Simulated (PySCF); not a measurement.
Ligands exchanged one at a time, Sn SiH3-C2H5. Gas-phase values, no solvent. One relaxed conformer stands for each flexible species; it need not be the lowest. Strings in code marks are SMILES.

The numbers are results of PySCF with B3LYP-D3(BJ)/def2-TZVP // PBE0-D3(BJ)/def2-SVP, not measurements. B3LYP has the VWN-RPA correlation part, as in Gaussian. Delta-SCF ions had no search for a lower state. Excitations are Tamm–Dancoff values on a coarser integration grid. The basis has no diffuse functions, so Rydberg states are missing or too high.

```json
[
 {"species": "0 of 4 SiH3 replaced by C2H5", "HOMO–LUMO gap (eV)": "6.70", "S1 excitation (TDA) (eV)": "5.93", "vertical ionisation energy (Delta-SCF) (eV)": "9.11", "LUMO (eV)": "-0.70", "S1 oscillator strength": "0.000"},
 {"species": "1 of 4 SiH3 replaced by C2H5 (`[SiH3][Sn]([SiH3])([SiH3])[CH2]C` (C–C–Sn–Si torsion 58°))", "HOMO–LUMO gap (eV)": "?", "S1 excitation (TDA) (eV)": "5.80", "vertical ionisation energy (Delta-SCF) (eV)": "8.91", "LUMO (eV)": "-0.63", "S1 oscillator strength": "?"},
 {"species": "2 of 4 SiH3 replaced by C2H5", "HOMO–LUMO gap (eV)": "?", "S1 excitation (TDA) (eV)": "5.91", "vertical ionisation energy (Delta-SCF) (eV)": "8.76", "LUMO (eV)": "-0.36", "S1 oscillator strength": "0.000"},
 {"species": "4 of 4 SiH3 replaced by C2H5 (`C[CH2][Sn]([CH2]C)([CH2]C)[CH2]C`)", "HOMO–LUMO gap (eV)": "7.13", "S1 excitation (TDA) (eV)": "?", "vertical ionisation energy (Delta-SCF) (eV)": "8.50", "LUMO (eV)": "–", "S1 oscillator strength": "0.048"}
]
```

Q: Some entries are withheld; supply them.

A: 
- 1 of 4 SiH3 replaced by C2H5 (`[SiH3][Sn]([SiH3])([SiH3])[CH2]C` (C–C–Sn–Si torsion 58°)), HOMO–LUMO gap (eV): 6.59
- 1 of 4 SiH3 replaced by C2H5 (`[SiH3][Sn]([SiH3])([SiH3])[CH2]C` (C–C–Sn–Si torsion 58°)), S1 oscillator strength: 0.022
- 2 of 4 SiH3 replaced by C2H5, HOMO–LUMO gap (eV): 6.66
- 4 of 4 SiH3 replaced by C2H5 (`C[CH2][Sn]([CH2]C)([CH2]C)[CH2]C`), S1 excitation (TDA) (eV): 6.34
